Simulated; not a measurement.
Someone proposes this structure and relaxes it. Al2(mu-H)2(OH)4 (intended: bonds 1 Al–Al, 2 Al–H, 4 Al–O, 4 H–O, each bridging H being listed on its nearer Al only), torsions set: O4-Al1-Al2-O9 = 90 deg.

```xyz
12

Al     1.2727    -0.0402     0.0136
Al    -1.2681     0.1460     0.0742
H     -0.2113    -0.1881    -1.1553
O      2.0325     0.0554     1.4593
H      2.4108     0.1358     2.3214
O      1.9406     0.0607    -1.4772
H      2.2157     0.0661    -2.3794
H      0.0786    -1.1833     0.0420
O     -1.8892     1.6533    -0.0588
H     -2.1259     2.5604    -0.1732
O     -2.0478    -1.2148     0.5420
H     -2.4087    -2.0513     0.7913
```
Charge 0, spin multiplicity 1.

The numbers are results of PBE0/def2-TZVP, restricted as run, not measurements.

After 29 energy evaluations the energy has fallen by 4.08 eV and the twisted start has relaxed to the doubly H-bridged structure of its name, with both bridges symmetric. Against the intended bonding: Newly counted as bonds: Al1–H3 (1.89 → 1.74 Å), Al2–H8 (1.89 → 1.74 Å). The end point (D2): minimum.

Final geometry:
```xyz
12

Al     1.2787    -0.0075    -0.1461
Al    -1.2790     0.0083     0.1458
H     -0.0988     0.7414    -0.9052
O      2.2246     1.0793     0.7317
H      2.0599     1.3641     1.6269
O      1.9865    -1.1055    -1.2135
H      1.6192    -1.3880    -2.0471
H      0.0988    -0.7390     0.9062
O     -2.0021     1.1954     1.1019
H     -1.7175     2.1029     1.1726
O     -2.2100    -1.1700    -0.6228
H     -1.9603    -2.0816    -0.7504
```

Another start of this set ends 0.82 eV lower at this level (bonds 1 Al–Al, 3 Al–H, 5 Al–O, 4 H–O; C1). Bonds are judged by distance (1.2 times the sum of covalent radii, 1.32 for bridging hydrogen, 1.5 where pieces are held stiffly; atoms across a flat four-ring of two O, N, S or halogen bridges, and doubly bridged s-block atoms, are not joined).
